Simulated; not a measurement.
Reactions of `C[CH](C)[MgH]`.

Isolated molecules relaxed with PBE0-D4/def2-TZVP; ΔE leaves out vibrations. CCSD(T)/CBS is the MP2 limit (def2-TZVPP, def2-QZVPP) plus CCSD(T) − MP2 in def2-TZVPP, frozen cores. This one scheme is used for every species. Elements past krypton have def2 core potentials. For Br, Cd, Ga, Mg, Te outer-core shells are correlated without core-valence functions, which leaves a few kJ/mol of doubt a bond. Scalar relativity is left out up to krypton. One conformer a species, not always the lowest.

| reaction | MP2/CBS(def2) (kJ/mol) | CCSD(T)/CBS(def2) (kJ/mol) |
| --- | --- | --- |
| `C[CH](C)[MgH]` + `CSCN` → `CNCSC` + `C[CH2][MgH]` | 24 | 22 |
| `C[CH](C)[MgH]` + `CC(=O)Br` → `[MgH][Br]` + `CC(=O)C(C)C` | -255 | -257 |
| `C[CH](C)[MgH]` + `CC(C)[Si]N` → `[NH2][MgH]` + `CC(C)[Si]C(C)C` | 27 | 29 |
| `C[CH](C)[MgH]` + `CNC` → `C[N](C)[MgH]` + `CCC` | -98 | -94 |
| `C[CH](C)[MgH]` + `Cl[SiH]1CCO1` → `C[CH](C)[Mg][Cl]` + `C1C[SiH2]O1` | -99 | -98 |
| `C[CH](C)[MgH]` + `C[CH2][AlH2]` → `[CH3][MgH]` + `CC(C)[CH2][AlH2]` | -49 | -47 |
| `C[CH](C)[MgH]` + `F[Si]S` → `C[CH](C)[Mg][F]` + `[SiH]S` | -42 | -37 |
| `C[CH](C)[MgH]` + `[OH][Cd][OH]` → `CC(C)[O][Cd][OH]` + `[MgH2]` | 37 | 28 |
| `C[CH](C)[MgH]` + `OB(O)[TeH]` → `CC(C)[Te]B(O)O` + `[MgH2]` | -33 | -27 |
| `C[CH](C)[MgH]` + `CC(C)[O][Ga]([Br])[O][SiH3]` → `C[CH](C)[Mg][CH](C)C` + `[OH][Ga]([Br])[O][SiH3]` | -34 | -26 |

Largest T1 diagnostic: 0.017, for `[OH][Cd][OH]`.

Wall-clock times of runs on species here (3 to 21 atoms): PBE0-D4/def2-TZVPP single point (30 runs), 0.41 to 13 s each on 2 to 4 threads, plus one NVIDIA H100 GPU for 6 of the runs; PBE0-D4/def2-TZVP vibrational analysis (24 runs), 3.1 s to 8.3 min each on 2 to 4 threads, plus one NVIDIA H100 GPU for 3 of the runs. They ran on various AMD EPYC, Arm Neoverse and Intel Xeon processors (where recorded). Some hosts and some GPUs were shared with other jobs. The program was a development build.
